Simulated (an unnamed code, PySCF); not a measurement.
Spin gap between two states, R1 and P1; the higher of the two is an excited state, each structure at its B3LYP-D3(BJ)/def2-SVP stationary point, reached from a drawn start (curvature not checked). Both are planar cyclooctatetraene: R1 is the bond-alternating D4h singlet, held flat by symmetry (the saddle for ring inversion, not the tub-shaped ground-state minimum), and P1 is the D8h triplet. The gap is measured from this planar singlet, not from the tub.
R1, C8H8 (SMILES C1=C\C=C/C=C\C=C/1) (charge 0, multiplicity 1):
```xyz
16

C      1.84397    -0.03446     0.00000
C      1.27952     1.32824     0.00000
C      0.03446     1.84397     0.00000
C     -1.32824     1.27952     0.00000
C     -1.84397     0.03446     0.00000
C     -1.27952    -1.32824     0.00000
C     -0.03446    -1.84397     0.00000
C      1.32824    -1.27952     0.00000
H      2.93890    -0.01152     0.00000
H      2.06996     2.08626     0.00000
H      0.01152     2.93890     0.00000
H     -2.08626     2.06996     0.00000
H     -2.93890     0.01152     0.00000
H     -2.06996    -2.08626     0.00000
H     -0.01152    -2.93890     0.00000
H      2.08626    -2.06996     0.00000
```
P1, C8H8 (SMILES C1=C\C=C/C=C\C=C/1) (charge 0, multiplicity 3):
```xyz
16

C      1.83707     0.00000     0.00000
C      1.29901     1.29901     0.00000
C      0.00000     1.83707     0.00000
C     -1.29901     1.29901     0.00000
C     -1.83707     0.00000     0.00000
C     -1.29901    -1.29901     0.00000
C      0.00000    -1.83707     0.00000
C      1.29901    -1.29901     0.00000
H      2.93205     0.00000     0.00000
H      2.07327     2.07327     0.00000
H      0.00000     2.93205     0.00000
H     -2.07327     2.07327     0.00000
H     -2.93205     0.00000     0.00000
H     -2.07327    -2.07327     0.00000
H      0.00000    -2.93205     0.00000
H      2.07327    -2.07327     0.00000
```

P less R. No zero-point or thermal terms; singlets are restricted closed shells; open shells are unrestricted.

Frozen-core correlation throughout. CBS: X⁻³ extrapolation of the correlation energy, Hartree–Fock from the larger set.

Codes used: unnamed code (Gaussian basis) for Hartree–Fock, density functionals and correlated methods; PySCF for the D3/D4 terms. Each number belongs to the level named beside it.

PBE/def2-TZVPP gives 2.39 kcal/mol for the spin gap.

Problem. How do the other levels lie against it? Give each less PBE: PBE-D3(BJ)/def2-TZVPP, r2SCAN/def2-TZVPP, B3LYP/def2-TZVPP, wB97M-V/def2-TZVPP, MP2/CBS(cc-pVTZ, cc-pVQZ), MP2/CBS(cc-pVTZ, cc-pVQZ) + ΔCCSD(T)/cc-pVDZ.

Solution. PBE-D3(BJ)/def2-TZVPP -0.04; r2SCAN/def2-TZVPP -2.65; B3LYP/def2-TZVPP 2.23; wB97M-V/def2-TZVPP 9.39; MP2/CBS(cc-pVTZ, cc-pVQZ) 8.79; MP2/CBS(cc-pVTZ, cc-pVQZ) + ΔCCSD(T)/cc-pVDZ 10.74 kcal/mol. 4 of 6 lie above PBE; the widest gap is to MP2/CBS(cc-pVTZ, cc-pVQZ) + ΔCCSD(T)/cc-pVDZ.

The unnamed code is an electronic-structure program.
